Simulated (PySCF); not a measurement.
A PySCF script (with the pyscf-properties extension) for the NMR shieldings of SMILES [SiH3][SiH2][SiH2][GeH2][CH2]Cl, CH$_{11}$ClGeSi$_{3}$, on a GFN2-xTB geometry:

```python
import basis_set_exchange as bse
import numpy as np
from pyscf import gto, dft
from pyscf.prop import nmr

atoms = """
Si    2.051241   -1.389931   -0.967115
Si    1.204204   -0.917800    1.142845
Si    0.229492    1.192322    1.313188
Ge   -1.202509    1.623889   -0.508685
C    -2.115455   -0.047467   -1.094516
Cl   -2.687711   -0.871550    0.377839
H     3.190881   -0.529474   -1.293838
H     2.499868   -2.772341   -1.139723
H     1.047122   -1.145685   -2.010517
H     2.272793   -1.020157    2.150864
H     0.239529   -1.946524    1.557585
H    -0.555546    1.444575    2.526742
H     1.237243    2.262759    1.295602
H    -0.614705    2.176457   -1.795709
H    -2.355845    2.574641   -0.268988
H    -1.458858   -0.745976   -1.608148
H    -2.988741    0.124294   -1.718347
"""
names = dict.fromkeys(["Si", "Ge", "C", "Cl", "H"], "pcSseg-1")
basis = {el: gto.basis.parse(bse.get_basis(n, elements=[el], fmt="nwchem")) for el, n in names.items()}
mol = gto.M(atom=atoms, basis=basis, charge=0, verbose=0)
mf = dft.RKS(mol, xc="PBE0")
mf.grids.level = 2
mf.grids.alignment = dft.numint.BLKSIZE   # the property module wants whole blocks of grid points
mf.conv_tol = 1e-9
mf.kernel()

calc = nmr.RKS(mf)   # GIAO
C = mf.mo_coeff
Co = C[:, mf.mo_occ > 0]
resp = mf.gen_response(singlet=True, hermi=2)
def vind(x):   # induced exchange potential for any number of trial vectors
    d = np.einsum("pi,xij,qj->xpq", C, 2 * x.reshape(-1, C.shape[1], Co.shape[1]), Co, optimize=True)
    return np.einsum("xpq,pi,qj->xij", resp(d - d.transpose(0, 2, 1)), C, Co, optimize=True).ravel()
mo1, _ = nmr.rhf.solve_mo1(calc, with_cphf=vind)
sigma = calc.kernel(mo1)
for i, s in enumerate(sigma):   # ppm
    print("%2d %-2s %9.2f" % (i, mol.atom_pure_symbol(i), np.trace(s) / 3))
```

Task: What does it print?

Result: 
```
 0 Si    464.06
 1 Si    474.78
 2 Si    470.48
 3 Ge   1557.11
 4 C     154.15
 5 Cl    898.43
 6 H      28.17
 7 H      28.05
 8 H      28.26
 9 H      28.08
10 H      27.85
11 H      27.84
12 H      28.20
13 H      27.55
14 H      27.55
15 H      28.49
16 H      28.38
```

These numbers come from an equivalent density-fitted implementation of the same equations, which agrees with the script to about 0.01 ppm for H and up to a few tenths of a ppm for heavy atoms, so last digits may differ.

Relativistic effects, spin–orbit coupling among them, are left out; they matter for Ge and for the light atoms bonded to it.

Size and cost of the density-fitted run: 209 basis functions, 86 s wall time on 1 thread of an Arm Neoverse N1, shared host; peak memory 1.1 GiB.
